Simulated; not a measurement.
Geometry optimisation, RHF/STO-3G.

Input file:

```yaml
crystal:
  periodic: [false, false, false]
  atoms:
    - { symbol: C, position_ang: [-0.6412, -1.5735, -0.7737] }
    - { symbol: C, position_ang: [0.2224, -0.8464, -0.0784] }
    - { symbol: C, position_ang: [1.583, -1.3702, 0.1418] }
    - { symbol: Si, position_ang: [-0.0631, 0.8417, 0.6912] }
    - { symbol: C, position_ang: [-0.5819, 2.0542, -0.639] }
    - { symbol: O, position_ang: [-1.3434, 0.668, 1.8255] }
    - { symbol: H, position_ang: [-1.6681, -1.154, -0.959] }
    - { symbol: H, position_ang: [-0.4153, -2.4799, -1.2266] }
    - { symbol: H, position_ang: [1.7642, -2.3327, -0.2755] }
    - { symbol: H, position_ang: [2.3706, -0.6936, -0.2404] }
    - { symbol: H, position_ang: [1.8036, -1.4974, 1.247] }
    - { symbol: H, position_ang: [-0.92264, 1.23617, 2.5185] }
    - { symbol: H, position_ang: [-1.5376, 1.7843, -1.1725] }
    - { symbol: H, position_ang: [0.1968, 2.1761, -1.3364] }
    - { symbol: H, position_ang: [-0.7696, 3.0328, -0.1818] }
    - { symbol: H, position_ang: [-2.0439, 0.0672, 1.6078] }
basis:
  gaussian: { orbitals: STO-3G }
hamiltonian:
  xc: hf
relax:
  f_tol: 0.02
  max_steps: 50
```

Command:

```bash
$ dft run input.yaml --threads 1 --pin off --max-ram 2048MiB --backend cpu --events-out ev --progress --plain --runs-dir out
```

Q: Where does it end, and by what steps?

A: The run converged. Limits of this set-up: minimal basis. After 45 steps the energy has fallen by 3.188 eV; H7 moved furthest, 1.93 Å.

```
step  energy less start (eV)  largest force component (eV/Å)  accepted
   0                  0.0000                           6.996       yes
   2                 -2.5070                           1.939       yes
   4                 -2.8845                           2.494       yes
   6                 -3.0725                           0.436       yes
   8                 -3.0887                           0.232       yes
  10                 -3.0939                           0.209       yes
  12                 -3.0980                           0.165       yes
  14                 -3.1004                           0.189        no
  16                 -3.1034                           0.124       yes
  18                 -3.1050                           0.116       yes
  20                 -3.0936                           0.783        no
  22                 -3.1131                           0.228       yes
  24                 -3.1201                           0.272       yes
  26                 -3.1365                           0.224       yes
  28                 -3.1506                           0.242       yes
  30                 -3.1652                           0.335       yes
  32                 -3.1754                           0.078       yes
  34                 -3.1819                           0.119       yes
  36                 -3.1851                           0.088       yes
  38                 -3.1867                           0.048       yes
  40                 -3.1872                           0.043       yes
  42                 -3.1874                           0.036       yes
  44                 -3.1874                           0.031        no
  45                 -3.1875                           0.009       yes
```

```xyz
16
Properties=species:S:1:pos:R:3
C -0.701 -1.764 0.358
C 0.178 -0.788 0.315
C 1.490 -1.031 -0.443
Si 0.027 0.895 1.216
C 0.043 1.973 -0.353
O -1.905 0.828 1.106
H -1.637 -1.694 0.895
H -0.554 -2.720 -0.125
H 1.563 -2.050 -0.812
H 1.577 -0.359 -1.295
H 2.347 -0.845 0.200
H -2.357 0.365 1.843
H -0.538 1.582 -1.181
H 1.057 2.091 -0.715
H -0.326 2.972 -0.150
H -2.310 0.458 0.290
```

Time of the run: 60 s on 1 thread of Intel(R) Xeon(R) Platinum 8488C (Sapphire Rapids) (shared host), peak memory 0.15 GiB.
